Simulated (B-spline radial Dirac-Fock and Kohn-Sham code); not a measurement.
**Ionisation of each subshell: Bk³³⁺**

System: Bk³³⁺, [Kr] 4d10 4f14 5s2 5p2; nuclear rms radius 5.8153 fm (A = 247).

Calculated with a radial atomic solver, using multi-electron Dirac-Fock with separately optimised hole states, Breit and Lamb-shift corrections added in first order. Correlation and solid-state effects are left out. Energies are counted from the vacuum level.

All terms are in eV, carry their sign (relaxation lowers the binding energy) and add up to the binding energy; ⟨r⟩ is the mean radius of the orbital in the initial state.

```csv
subshell,−ε (Koopmans),relaxation,Gaunt,retardation,self-energy,vacuum polarisation,binding energy,⟨r⟩ (bohr)
K,133588.5,-92.11,-640.48,62.19,-424.94,115.02,132608.2,0.013
L1,26487.9,-48.84,-80.58,6.43,-72.19,19.01,26311.7,0.052
L2,25601.5,-54.94,-134.85,12.25,-8.34,2.72,25418.4,0.042
L3,20596.8,-47.91,-83.08,20.37,-6.75,-0.54,20478.9,0.053
M1,7623.4,-22.19,-16.90,1.44,-17.04,4.50,7573.2,0.135
M2,7219.7,-23.84,-27.78,2.09,-2.44,0.72,7168.4,0.127
M3,6035.8,-20.22,-16.77,4.31,-1.85,-0.17,6001.1,0.146
M4,5411.1,-23.80,-12.76,1.34,1.00,-0.19,5376.7,0.126
M5,5179.7,-22.63,-9.18,1.46,0.43,-0.18,5149.6,0.132
N1,2747.7,-5.43,-4.56,0.44,-4.71,1.25,2734.7,0.291
N2,2560.3,-5.71,-7.28,0.57,-0.60,0.19,2547.4,0.289
N3,2233.7,-4.27,-4.18,1.17,-0.45,-0.06,2225.9,0.324
N4,1938.8,-4.68,-2.74,0.29,0.30,-0.06,1931.9,0.317
N5,1878.8,-4.27,-1.85,0.33,0.15,-0.06,1873.1,0.327
N6,1493.8,-5.18,-0.67,0.01,0.28,-0.05,1488.2,0.308
N7,1477.3,-4.95,-0.25,0.02,0.22,-0.05,1472.3,0.313
O1,1280.6,-0.60,-1.52,0.15,-1.50,0.40,1277.5,0.560
"O2,3",1134.9,-0.47,-1.69,0.33,-0.15,0.00,1132.9,0.622
```

For the deepest level, K (1s), the Breit terms make up -0.436 % of the binding energy, QED -0.234 % and orbital relaxation -0.069 %.

Spin-orbit splittings: 2p 4939.5 eV, 3p 1167.4 eV, 3d 227.1 eV, 4p 321.5 eV, 4d 58.82 eV, 4f 15.81 eV.

Going to the tabulated ground configuration of the next ion removes an electron from O2,3 (5p), computed at 1132.9 eV. NIST lists 1200 ± 60 eV as the ionisation energy of this species (theoretical), +67.07 eV from the computed value. Where a p, d or f shell is open in either ion the computed value averages over both j values and all terms, while the table refers to the lowest levels; that difference holds spin-orbit splitting (largest in heavy or highly charged ions), term energies where several electrons share open shells, and correlation, and it can reach 10 % or more.
